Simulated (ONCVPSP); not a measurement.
## francium: one change to an ONCV potential, before and after

Fr (Z = 87), optimised norm-conserving Vanderbilt (ONCV), made with ONCVPSP 4.0.1 (PBE, scalar-relativistic). Core [Xe] 4f14 5d10, reference 6s2 6p6 7s1. Waves: 6s+7s: rc 3.45 bohr, ncon 3, nbas 7, qcut 4 1/bohr, 2 projectors; 6p: rc 2.65 bohr, ncon 4, nbas 7, qcut 6.2 1/bohr, 2 projectors, debl 2.4 Ha; d scattering state at 0.44 Ha: rc 3.60 bohr, ncon 4, nbas 8, qcut 2.9 1/bohr, 2 projectors, debl 2.2 Ha. Local part: polynomial inside 1.95 bohr (lpopt 3, dvloc0 0 Ha). Core correction: none.

In the d channel the program set the typed energies aside and used 0.050, 2.250 Ha.

All-electron outer shells of the reference configuration (PBE, scalar-relativistic, ld1.x):

```json
{"shell": "6s", "level (eV)": "-28.45", "outermost node (bohr)": "0.88", "outermost maximum (bohr)": "1.58"}
{"shell": "6p", "level (eV)": "-12.21", "outermost node (bohr)": "1.01", "outermost maximum (bohr)": "1.93"}
{"shell": "7s", "level (eV)": "-2.17", "outermost node (bohr)": "2.12", "outermost maximum (bohr)": "4.58"}
```

Change: s: rc 3.78.

Cutoffs: the cutoffs (Ha) at which the residual kinetic energy of the hardest occupied pseudo-wave falls to 1 and 0.1 mHa per electron; they do not see the model core or the augmentation charge, which bear on the density cutoff. Errors are all-electron minus pseudo energies relative to the spin-unpolarised reference configuration.

Predict the effect on cutoff, ghosts and configuration errors.

The potential gets neither clearly harder nor softer (9.8 Ha and 12 Ha → 9.8 Ha and 12 Ha); the p channel sets the loose cutoff, while the largest relative change is in s, which becomes softer; of the 4 tests that both files solve, the error grows in 1 and shrinks in 0 by more than 15 % and 0.3 meV (median size 0.3 → 0.3 meV); neither file shows a bound ghost.

```tsv
quantity	base	changed
cutoff, loose	9.8 Ha	9.8 Ha
cutoff, tight	12 Ha	12 Ha
loose cutoff by channel	s 2.8 Ha, p 9.8 Ha	s 2.3 Ha, p 9.8 Ha
bound ghosts	none	none
GHOST(+) flags under 300 eV	s at 46.2 eV	s at 38.7 eV
error for 6s2 6p6 7s0, meV [ΔE 4.04 eV]	-0.1	-0.2
error for 6s2 6p6 7s0.5, meV [ΔE 1.53 eV]	-0.1	-0.1
error for 6s2 6p6 7s0 7p1, meV [ΔE 1.61 eV]	+0.4	+0.3
error for 6s1 6p6 7s1, meV [ΔE 33.31 eV]	-294	-340
p: phases at 2.70 bohr within 0.05 rad from the reference energy up to (Ha; the scan ends near 5)	to the end of the scan	to the end of the scan
d: phases at 3.66 bohr within 0.05 rad from the reference energy up to (Ha; the scan ends near 5)	1.1	1.1
```

Time and hardware: of two timed runs behind this, the shorter needed 3.9 s of wall time and the longer 4 s, on one thread (processor not recorded).
